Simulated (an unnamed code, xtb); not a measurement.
Final energies of O3Si3, multiplicity 1 in kcal/mol relative to the start "pentagonal pyramid, atoms in the order Si-O-Si-O-Si-O", each level at its own relaxed geometry (xtb for GFN2-xTB, else the unnamed code in def2-TZVP; the unnamed code runs restricted). A star marks a level that ends at another structure (bonds, symmetry or shape) than PBE-D3(BJ). An optimiser finds the nearest stationary point, so a lower structure may exist.

The structure taken as zero, at PBE-D3(BJ)/def2-TZVP:

```xyz
6

Si     1.5982     0.7841     0.3489
O      0.2035     1.4800    -0.2981
Si    -1.3562     0.9785    -0.7027
O     -1.3418    -0.6587    -0.2938
Si    -0.2419    -1.7627     0.3538
O      1.1383    -0.8213     0.5919
```
Charge 0, spin multiplicity 1.

```tsv
start	ends at PBE-D3(BJ) as	GFN2-xTB	PBE-D3(BJ)
trigonal prism, atoms in the order Si-O-Si-O-Si-O	planar, 6 bonds (2 O with 1 neighbour, 1 O with 2 neighbours, 1 Si with 2 neighbours, 2 Si with 3 neighbours) (Cs)	34.7*	76.3
pentagonal pyramid, atoms in the order Si-O-Si-O-Si-O	planar, 6 bonds (3 O with 2 neighbours, 3 Si with 2 neighbours) (D3h)	0.0	0.0
```

* trigonal prism, atoms in the order Si-O-Si-O-Si-O, GFN2-xTB: network as at the start; three-dimensional, 6 bonds (3 O with 1 neighbour, 3 Si with 3 neighbours) O=[Si]1[Si](=O)[Si]1=O (C3v).

The multiplicity was held at 1; other spin states were not compared, and one may lie lower.

These singlets are restricted; the higher structures may have open shells.
